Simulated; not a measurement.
A search over several starts for the lowest SCF solution of W(C(OH)H)(CO)5 (C6H2O6W) at the given spin, in a small basis.

```yaml
crystal:
  periodic: [false, false, false]
  atoms:
    - {symbol: W, position_ang: [-0.063029, -0.458924, -0.381913]}
    - {symbol: C, position_ang: [-0.130792, 0.668146, 1.497355]}
    - {symbol: O, position_ang: [0.976601, 0.759299, 2.266272]}
    - {symbol: H, position_ang: [-1.074153, 0.895428, 2.021027]}
    - {symbol: H, position_ang: [0.765284, 1.138613, 3.129564]}
    - {symbol: C, position_ang: [-0.023502, 0.170820, -2.299572]}
    - {symbol: O, position_ang: [-0.003197, 0.604495, -3.358757]}
    - {symbol: C, position_ang: [2.003123, -0.499280, -0.276896]}
    - {symbol: O, position_ang: [3.144219, -0.526978, -0.227463]}
    - {symbol: C, position_ang: [-2.119266, -0.483624, -0.371495]}
    - {symbol: O, position_ang: [-3.264097, -0.495735, -0.354925]}
    - {symbol: C, position_ang: [-0.041154, 1.583151, 0.084196]}
    - {symbol: O, position_ang: [-0.000806, 2.757575, 0.121062]}
    - {symbol: C, position_ang: [-0.079559, -2.502123, -0.778539]}
    - {symbol: O, position_ang: [-0.089671, -3.610862, -1.069907]}
basis:
  gaussian: {orbitals: def2-SVP, initial_orbitals: start.molden}
magnetization: {spin_polarized: true, initial_magnetization: 2}
hamiltonian: {xc: pbe, dispersion: d4}
output: {orbitals: {seedname: orbitals}}
```

The file start.molden holds the orbitals of an earlier run on this structure, at another level or in another basis.

```sh
$ dft run in.yaml --threads 4 --pin off --events-out ev --progress --plain --max-ram 6963MiB
```

It prints (some lines left out):

```
Functional definition: PBE
2229 factors; their error is unknown
mean field evaluation 1: about -20329.7290 eV, gradient 7.3e0 eV
mean field evaluation 2: about -20330.0179 eV, gradient 2.9e-1 eV
mean field evaluation 4: about -20329.9304 eV, gradient 3.4e-3 eV
mean field evaluation 8: about -20319.6437 eV, gradient 5.1e1 eV
mean field evaluation 16: about -20330.0197 eV, gradient 2.2e-1 eV
mean field evaluation 32: about -20329.9304 eV, gradient 1.7e-5 eV
mean field -20329.93042086 eV, -747.1111628449 hartree, gradient 2.2e-5 eV, S^2 2.003804; 4 other end points of the search recorded, 0 dependent functions left out
reference -20329.93048569 eV, -747.1111652272 hartree; 51, 49 occupied and 159, 161 virtual orbitals, 2229 factors
Total energy: -20330.50584001 eV, -747.1323091084 hartree
```

Hardware: 4 threads of Arm Neoverse V2 on a shared host. Wall time 13 s.

In the def2 sets W takes a core potential; there is no spin–orbit coupling. At PBE0-D4/def2-TZVP a singlet of charge 0 lies 1.83 eV below the triplet, each at its own geometry.
